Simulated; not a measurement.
Q: These are the eigenvalues of the occupied orbitals of an atom or ion with whole-number occupations (eV). All-electron calculation, scalar-relativistic Kohn-Sham, r2SCAN, spin-polarised, spherical densities, finite nucleus; meta-GGA in the generalised Kohn-Sham scheme; Fermi nuclear charge, rms radius of each element as measured or else 0.836 A^(1/3) + 0.57 fm. Program: a radial shooting solver on a logarithmic mesh with Libxc functionals.

1s up: -217488.6
1s down: -217488.6
2s up: -45368.69
2s down: -45368.69
2p up: -32884.56
2p down: -32884.56
3s up: -12326.14
3s down: -12326.14
3p up: -9011.519
3p down: -9011.513
3d up: -7184.339
3d down: -7184.333
4s up: -3623.416
4s down: -3623.405
4p up: -2552.006
4p down: -2551.996
4d up: -1855.738
4d down: -1855.727
4f up: -1235.103
4f down: -1235.091
5s up: -993.4931
5s down: -993.4618
5p up: -635.3189
5p down: -635.2956
5d up: -376.4745
5d down: -376.4484
6s up: -208.6749
6s down: -208.6055
5f up: -142.2105
5f down: -142.1745
6p up: -105.2713
6p down: -105.2447
6d up: -32.0878
6d down: -31.9913
7s up: -25.5586
7s down: -25.0495
7p up: -6.7375
7p down: -5.9612

Which element is it, and in what charge state? The configuration may be excited. Open shells, if any, are filled with parallel spins first.

A: Z = 117, tennessine, charge 0: Ts in [Rn] 5f14 6d10 7s2 7p5. The list shows which subshells hold electrons but not how many an open one holds; the 1s level, -7992.6 hartree, gives Z - s = 126.4 by -(Z - s)^2/2, which with screening and relativity narrows Z to a few neighbours, and the depths of the outer levels then fix element, charge and occupations together.

The run behind this took 0.4 s of wall time on one thread (processor not recorded).
